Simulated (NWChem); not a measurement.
```csv
,SMILES,formula,geometry optimised at
A,[Br][InH][Br],InHBr2,PBE0/def2-SVP
B,[CH3][Ge][I],"CH3GeI, singlet",PBE-D3(BJ)/def2-SVP
C,[O](C)[Sn][F],"CH3FOSn, singlet",PBE0/def2-SVP
D,[Cl][Y]([F])[F],YClF2,PBE0/def2-SVP
```

Rank by static isotropic polarisability, lowest first, as NWChem gives it at LDA (Slater exchange, VWN5)/def2-SVPD; def2 core potentials past Kr. Flexible species stand in one conformer each, which need not be the lowest.

D (50.2 bohr³), C (59.6 bohr³), A (87.0 bohr³), B (89.8 bohr³)
